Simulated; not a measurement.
cis-Cu(NH3)2(malonaldehydate)2 (C₆H₁₂CuN₂O₄). Total charge 0; doublet. Geometry PBE-D4/def2-SVP.

```xyz
25

C    -1.550   -0.941   -1.730
C    -2.109    0.283   -2.158
C    -1.978    1.497   -1.455
C     2.004   -1.606    0.831
C     2.647   -1.311   -0.380
C     2.388   -0.183   -1.213
Cu   -0.194    0.322    0.483
N    -1.655   -0.515    2.086
N     0.751    1.881    1.457
O    -0.850   -1.168   -0.698
O    -1.353    1.718   -0.373
O     1.054   -0.988    1.423
O     1.566    0.746   -1.019
H    -0.957   -1.126    2.532
H    -2.298   -1.142    1.585
H    -2.199   -0.064    2.832
H     1.219    1.644    2.340
H     0.174    2.722    1.576
H     1.465    2.063    0.737
H    -1.759   -1.831   -2.377
H    -2.693    0.285   -3.089
H    -2.498    2.384   -1.899
H     2.376   -2.519    1.367
H     3.430   -2.011   -0.708
H     3.020   -0.140   -2.148
```

Single mean-field runs in def2-TZVP are fitted with def2-universal-jkfit. At HF/STO-3G the charge 0 doublet is spin-contaminated (final ⟨S²⟩ up to 2.04, 0.75 for a pure state).

(1) Estimate the α-spin orbital energies around the gap (eV) with HF/STO-3G, PBE-D4/def2-SVP, PBE-D4/def2-TZVP, PBE0-D4/def2-SVP, PBE0-D4/def2-TZVP.

Answers

(1) 
| orbital | HF/STO-3G | PBE-D4/def2-SVP | PBE-D4/def2-TZVP | PBE0-D4/def2-SVP | PBE0-D4/def2-TZVP |
| --- | --- | --- | --- | --- | --- |
| HOMO−5 | -9.01 | -5.78 | -6.04 | -7.68 | -7.86 |
| HOMO−4 | -7.00 | -5.45 | -5.71 | -7.57 | -7.73 |
| HOMO−3 | -6.50 | -5.09 | -5.32 | -6.64 | -6.77 |
| HOMO−2 | -4.68 | -4.74 | -4.98 | -6.29 | -6.44 |
| HOMO−1 | -4.25 | -4.46 | -4.67 | -6.17 | -6.33 |
| HOMO | -1.05 | -4.18 | -4.43 | -5.81 | -5.99 |
| LUMO | 5.49 | -1.81 | -2.07 | -0.87 | -1.09 |
| LUMO+1 | 8.67 | -1.34 | -1.62 | -0.42 | -0.68 |
| LUMO+2 | 10.25 | -0.05 | -0.40 | 0.76 | 0.38 |
| LUMO+3 | 11.93 | 1.02 | 0.44 | 1.99 | 1.30 |
| LUMO+4 | 12.59 | 1.43 | 0.97 | 2.36 | 1.84 |
| LUMO+5 | 13.61 | 1.56 | 1.23 | 2.66 | 2.11 |
| β HOMO | -4.15 | -3.92 | -4.17 | -5.78 | -5.97 |
| β LUMO | 5.49 | -3.43 | -3.63 | -1.97 | -2.01 |

Run times: 5 timed runs behind this (inputs of 25 atoms) took 4.7 to 12 s of wall time each (median 10 s), on one NVIDIA H100 GPU, with 2 threads of AMD EPYC 7R13. Of these: PBE-D4/def2-SVP single point, 9.5 s; PBE-D4/def2-TZVP single point, 10 s; PBE0-D4/def2-TZVP single point, 11 s; PBE0-D4/def2-SVP single point, 12 s. Launch command: `dft run in.yaml --threads 2 --pin off --events-out ev --progress --plain --max-ram 32768MiB --backend cuda --devices 0, --max-vram 18GiB`. Each time covers all that its run computed. The hosts and some GPUs were shared, and the program was a development build.
